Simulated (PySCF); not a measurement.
Rh(SnCl3)(CO)4, C4Cl3O4RhSn (singlet state).
Bonds: Rh1–Sn2, Rh1–C6, Rh1–C8, Rh1–C10, Rh1–C12, Sn2–Cl3, Sn2–Cl4, Sn2–Cl5, C6–O7, C8–O9, C10–O11, C12–O13.

Computed with PySCF, PBE0-D3(BJ)/def2-SVP geometry optimisation, gas phase, def2 core potentials past Kr.

Q: List the bond lengths, angles and torsions at this level.

A: 
| bond | length (Å) |
| --- | --- |
| Rh1–Sn2 | 2.621 |
| Rh1–C6 | 1.948 |
| Rh1–C8 | 1.975 |
| Rh1–C10, Rh1–C12 | 1.921 |
| Sn2–Cl3, Sn2–Cl4, Sn2–Cl5 | 2.353 |
| C6–O7 and 3 like bonds | 1.135 |

Bonds in one row agree within 0.01 Å and their mean is given. A selection of angles:
| angle | degrees |
| --- | --- |
| Sn2–Rh1–C6 | 127.5 |
| Sn2–Rh1–C8 | 108.6 |
| Sn2–Rh1–C10 | 82.2 |
| Sn2–Rh1–C12 | 82.9 |
| C6–Rh1–C8 | 123.8 |
| C6–Rh1–C10 | 91.9 |
| C8–Rh1–C10 | 95.2 |
| C10–Rh1–C12 | 163.9 |
| Rh1–Sn2–Cl3 | 114.0 |
| Rh1–Sn2–Cl5 | 115.9 |
| Cl3–Sn2–Cl4 | 103.9 |
| Rh1–C6–O7 | 178.9 |
| Rh1–C10–O11 | 177.6 |

Dihedral angles: C6–Rh1–Sn2–Cl3 119° (anticlinal). The mirror-image conformer, all signs reversed, is as good.

Sn2 (tin bonded to 3 Cl and Rh) is distorted tetrahedral (angles from 103.9° to 115.9°). The 4 C–Rh bonds span 1.921 Å (Rh1–C10) to 1.975 Å (Rh1–C8), a spread of 0.054 Å. Rh1 (rhodium bonded to 4 C and Sn) has τ5 = (β − α)/60° = 0.61 from the two widest angles, 163.9° and 127.5° (0 for a square pyramid, 1 for a trigonal bipyramid). All 4 C–O bonds measure 1.134 to 1.136 Å. All 3 Cl–Sn bonds measure 2.352 to 2.355 Å.

Point group: near Cs, missed by 0.16 Å at most; the miss may be what the optimiser left on a soft mode. PBE0-D3(BJ)/def2-SVP frequencies: not computed here.

Run time: the PBE0-D3(BJ)/def2-SVP geometry optimisation behind this (13 atoms in its input) needed 16 min of wall time on one thread of Arm Neoverse V1, with a peak memory of 1.7 GiB. The host was shared with other jobs, which can slow a run.
